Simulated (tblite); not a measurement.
C6H14F3P.
Bonds: C1–C2, C2–P3, P3–C4, P3–C5, P3–C6, P3–C7, C7–F8, C7–F9, C7–F10. Hydrogens: H11, H12, H13 on C1; H14, H15 on C2; H16, H17, H18 on C4; H19, H20, H21 on C5; H22, H23, H24 on C6.

The geometry is computed with GFN2-xTB (gas phase).

What internal coordinates does the optimisation give?

| bond | length (Å) | order |
| --- | --- | --- |
| C1–C2 | 1.526 | single |
| C2–P3 | 1.853 | single |
| P3–C4 | 1.840 | single |
| P3–C5 | 1.905 | single |
| P3–C6 | 1.843 | single |
| P3–C7 | 2.090 | single |
| C7–F8, C7–F9, C7–F10 | 1.360 | single |
| C1–H11, C1–H12, C1–H13 | 1.088 | single |
| C2–H14 | 1.093 | single |
| C2–H15 | 1.091 | single |
| C4–H16, C4–H17, C4–H18 | 1.088 | single |
| C5–H19, C5–H20, C5–H21 | 1.089 | single |
| C6–H22, C6–H23, C6–H24 | 1.088 | single |

Bonds in one row agree within 0.01 Å and their mean is given. Orders are formal, as drawn. A selection of angles:
| angle | degrees |
| --- | --- |
| C2–C1–H11 | 110.9 |
| C2–C1–H12 | 109.9 |
| H11–C1–H12 | 108.4 |
| H11–C1–H13 | 108.6 |
| C1–C2–P3 | 110.7 |
| C1–C2–H14 | 110.1 |
| C1–C2–H15 | 110.2 |
| P3–C2–H14 | 107.4 |
| P3–C2–H15 | 109.7 |
| H14–C2–H15 | 108.7 |
| C2–P3–C4 | 117.9 |
| C2–P3–C5 | 94.4 |
| C2–P3–C6 | 120.9 |
| C2–P3–C7 | 87.7 |
| C4–P3–C5 | 92.4 |
| C4–P3–C6 | 120.0 |
| C4–P3–C7 | 87.0 |
| C5–P3–C6 | 93.8 |
| C5–P3–C7 | 177.9 |
| C6–P3–C7 | 84.8 |
| P3–C4–H16 | 107.4 |
| P3–C4–H17 | 113.8 |
| H16–C4–H17 | 109.7 |
| H16–C4–H18 | 108.4 |
| P3–C5–H19 | 111.0 |
| P3–C5–H21 | 110.2 |
| H19–C5–H20 | 107.9 |
| P3–C6–H22 | 110.2 |
| P3–C6–H23 | 111.5 |
| P3–C6–H24 | 107.1 |
| H22–C6–H23 | 110.2 |
| H22–C6–H24 | 108.2 |
| P3–C7–F8 | 113.4 |
| P3–C7–F9 | 111.2 |
| P3–C7–F10 | 116.6 |
| F8–C7–F9 | 104.9 |

Torsions: C1–C2–P3–C4 177° (antiperiplanar); C2–P3–C7–F8 62° (synclinal). The mirror-image conformer, all signs reversed, is as good.

All 3 C–F bonds measure 1.359 to 1.361 Å. Of the pairs four or more bonds apart, F8···H15 is among the closest relative to their van der Waals radii: 2.37 Å, 89 % of the sum of Bondi's values. P3 (phosphorus bonded to 5 C) is trigonal bipyramidal (τ5 = (β − α)/60° = 0.95 from the two widest angles, 177.9° and 120.9° (0 for a square pyramid, 1 for a trigonal bipyramid)). The C–P distances run from 1.840 Å (P3–C4, drawn single) to 2.090 Å (P3–C7, drawn single), a spread of 0.250 Å.

Point group: C1 (no symmetry element, even within 0.4 Å). GFN2-xTB frequencies show an imaginary mode (60i cm⁻¹), so the point is no minimum at that level. 3 starts were optimised and ended at 0.00, 13.93 and 14.08 kcal/mol (GFN2-xTB); the lowest of these is shown.
